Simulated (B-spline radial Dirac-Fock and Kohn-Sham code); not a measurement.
**Rf²⁺: non-radiative channels of the L1 vacancy**

System: rutherfordium as Rf²⁺, configuration [Rn] 5f14 7s2 (predicted ground configuration).

The run's input, task.json:

```json
{"items": [{
  "Z": 104,
  "q": 2,
  "cfg": [[1, 0, 2], [2, 0, 2], [2, 1, 6], [3, 0, 2], [3, 1, 6], [3, 2, 10], [4, 0, 2], [4, 1, 6], [4, 2, 10], [4, 3, 14], [5, 0, 2], [5, 1, 6], [5, 2, 10], [5, 3, 14], [6, 0, 2], [6, 1, 6], [7, 0, 2]],
  "A": 267,
  "rrms": 5.9532,
  "do": ["binding", "quiet", "decay"],
  "holes": ["K", "L1", "L2", "L3", "M1", "M2", "M3", "M4", "M5", "N1", "N2", "N3", "N4", "N5", "N6", "N7"]
}]}
```

Run with: `python xray_run.py task.json out`

Calculated with an atomic code on a B-spline grid, using independent-particle rates on relativistic LDA orbitals of the hole state (multipoles up to L = 3, Coulomb Auger matrix elements, transition energies from Dirac-Fock). Kinetic energies are configuration averages from the vacuum level; the two-hole energies are estimated from single-hole states.

```csv
transition,kinetic energy (eV),width (meV),share (%)
L1-L3M2,176.3,375,2.7
L1-L2N6,211.5,193,1.4
L1-L2N7,235.5,258,1.9
L1-L3M3,1911.1,396,2.8
L1-L3M4,2587.3,3270,23.5
L1-L3M5,2916.0,3750,26.9
L1-L3N1,5743.9,252,1.8
L1-L3N4,6776.3,587,4.2
L1-L3N5,6862.7,664,4.8
L1-L3N6,7311.9,306,2.2
L1-L3N7,7336.1,354,2.5
L1-M1M2,14926.8,216,1.6
L1-M1M3,16638.7,266,1.9
L1-M1M4,17319.5,184,1.3
L1-M1M5,17635.6,202,1.5
L1-M4M5,20488.7,258,1.9
```

Coster-Kronig rates are the weakest part of this model and often come out 1.5 to 2.5 times too large. The listed channels hold 83 % of the non-radiative rate. Summed by principal shells, of 13.9 eV in all: LLM 56.0 %, LLN 20.3 %, LMM 10.4 %, LLO 5.7 %, LMN 4.9 %, LMO 1.2 %.
